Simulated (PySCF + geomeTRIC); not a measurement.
[Fe(Cl)4]- (charge -1, multiplicity 6), TPSS-D3(BJ)/def2-SVP run with PySCF + geomeTRIC. Convergence was not reached.

```python
import json, numpy as np
from pyscf import gto, dft
from fastk import lowrank_exchange
atoms = """
Fe     0.000000     0.000000    -0.000000
Cl     0.294802    -1.702649     1.321289
Cl     1.912040     0.967720    -0.373294
Cl    -1.359436     1.417087     0.935696
Cl    -0.847406    -0.682157    -1.883691
"""
def scf(charge, spin, dm0=None):
    mol = gto.M(atom=atoms, basis='def2-svp', ecp={}, charge=charge, spin=spin, verbose=3, max_memory=5040)
    mf = dft.KS(mol, xc='tpss').density_fit(auxbasis="def2-universal-jkfit")
    mf.disp = 'd3bj'
    mf.grids.level = 3
    mf.conv_tol = 1e-8
    mf.max_cycle = 120
    mf.level_shift = 0.25
    mf.kernel(dm0)
    if not mf.converged:
        mf = mf.newton().run(mf.mo_coeff, mf.mo_occ).undo_soscf()
    return mf
mf = scf(-1, 5)
lowrank_exchange(mf)  # same exchange matrices as the stock routine, built faster for response steps
mo, _, stable, _ = mf.stability(return_status=True)
if not stable:
    mf.kernel(mf.make_rdm1(mo, mf.mo_occ))
del mf.get_jk
from pyscf.geomopt.geometric_solver import kernel as optimize
path = []
done, mol = optimize(mf, maxsteps=120, assert_convergence=False, callback=lambda env: path.append((env["energy"], bool(env["g_scanner"].converged))))
res = dict(converged=bool(done and path[-1][1]), energy=path[-1][0], path=[e for e, c in path], xyz=mol.atom_coords(unit="Angstrom").tolist(), nao=mol.nao)
json.dump(res, open("result.json", "w"))
```

The last lines of the output:

```
cycle 5: E = -3104.2178492  dE = 1.0882e-06  norm(grad) = 0.000976545
Geometry optimization cycle 6
converged SCF energy = -3104.21784894873  <S^2> = 8.7537559  2S+1 = 6.0012519
cycle 6: E = -3104.21784895  dE = 2.56235e-07  norm(grad) = 0.0012177
Geometry optimization cycle 7
SCF not converged.
cycle 7: E = -3104.21785029  dE = -1.33811e-06  norm(grad) = 0.00104612
Geometry optimization cycle 8
SCF not converged.
cycle 8: E = -3104.21785157  dE = -1.28734e-06  norm(grad) = 0.00079298
Geometry optimization cycle 9
SCF not converged.
cycle 9: E = -3104.21785239  dE = -8.14627e-07  norm(grad) = 0.000619834
<class 'geometric.internal.Distance'> : 4
<class 'geometric.internal.Angle'> : 6
<class 'geometric.internal.TranslationX'> : 1
<class 'geometric.internal.TranslationY'> : 1
<class 'geometric.internal.TranslationZ'> : 1
<class 'geometric.internal.RotationA'> : 1
<class 'geometric.internal.RotationB'> : 1
<class 'geometric.internal.RotationC'> : 1
Step    0 : Gradient = 1.333e-02/1.498e-02 (rms/max) Energy = -3104.2148185252
Step    1 : Displace = 3.467e-02/3.907e-02 (rms/max) Trust = 1.000e-01 (=) Grad = 3.698e-03/4.238e-03 (rms/max) E (change) = -3104.2175833094 (-2.765e-03) Quality = 1.265
Step    2 : Displace = 1.339e-02/1.526e-02 (rms/max) Trust = 1.414e-01 (+) Grad = 3.834e-04/5.324e-04 (rms/max) E (change) = -3104.2178460142 (-2.627e-04) Quality = 1.106
Step    3 : Displace = 1.769e-03/2.103e-03 (rms/max) Trust = 2.000e-01 (+) Grad = 1.302e-04/1.799e-04 (rms/max) E (change) = -3104.2178502932 (-4.279e-06) Quality = 0.640
Step    4 : Displace = 1.665e-03/2.059e-03 (rms/max) Trust = 2.000e-01 (=) Grad = 4.367e-04/5.336e-04 (rms/max) E (change) = -3104.2178492050 (+1.088e-06) Quality = -0.128
Step    5 : Displace = 8.261e-04/1.009e-03 (rms/max) Trust = 8.325e-04 (-) Grad = 5.446e-04/6.501e-04 (rms/max) E (change) = -3104.2178489487 (+2.562e-07) Quality = -0.017
Step    6 : Displace = 3.596e-04/4.194e-04 (rms/max) Trust = 4.131e-04 (-) Grad = 4.561e-04/5.265e-04 (rms/max) E (change) = -3104.2178502868 (-1.338e-06) Quality = 0.673
Step    7 : Displace = 4.357e-04/5.189e-04 (rms/max) Trust = 4.131e-04 (=) Grad = 3.390e-04/3.937e-04 (rms/max) E (change) = -3104.2178515742 (-1.287e-06) Quality = 0.700
Step    8 : Displace = 4.154e-04/5.024e-04 (rms/max) Trust = 4.131e-04 (=) Grad = 2.569e-04/2.986e-04 (rms/max) E (change) = -3104.2178523888 (-8.146e-07) Quality = 0.742
Converged! =D
```
